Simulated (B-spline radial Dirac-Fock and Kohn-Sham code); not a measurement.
Core and valence levels of Cf⁹⁷⁺

System: californium as Cf⁹⁷⁺, configuration 1s1; nuclear rms radius 5.8435 fm (A = 251).

Level of theory: relaxed Dirac-Fock hole states (ΔSCF) with Breit and QED corrections and a finite nucleus; a radial B-spline solver. Electron correlation is not included. Energies are counted from the vacuum level.

All terms are in eV, carry their sign (relaxation lowers the binding energy) and add up to the binding energy; ⟨r⟩ is the mean radius of the orbital in the initial state.

```
subshell  −ε (Koopmans)  relaxation  Gaunt  retardation      QED  binding energy  ⟨r⟩ (bohr)
  K (1s)       153457.1        0.00   0.00         0.00  -334.52        153122.6       0.012
```

For the deepest level, K (1s), the Breit terms make up 0.000 % of the binding energy, QED -0.218 % and orbital relaxation 0.000 %.

Going to the tabulated ground configuration of the next ion removes an electron from K (1s), computed at 153122.6 eV. NIST lists 153124 ± 5 eV as the ionisation energy of this species (theoretical), +1.41 eV from the computed value, within the stated uncertainty.
